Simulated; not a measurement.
The program was given this input:
Input:
```yaml
crystal:
  periodic: [false, false, false]
  atoms:
    - {symbol: Si, position_ang: [-0.00000000, -0.00000000, -0.52212322]}
    - {symbol: N, position_ang: [0.00000000, 0.00000000, 1.04424644]}
basis:
  gaussian:
    orbitals: def2-QZVP.json
magnetization: {spin_polarized: true, initial_magnetization: 1}
correlation: {method: mp2}
```
The basis file holds def2-QZVP in the JSON format of the Basis Set Exchange.

What does this run give for the total energy, SCF-reference <S^2>, number of basis functions, MP2 correlation energy?


```
Item                             Result
-------------------------  ------------
total energy               -343.5725 Eh
SCF-reference <S^2>               0.989
number of basis functions           127
MP2 correlation energy       -0.2566 Eh
```
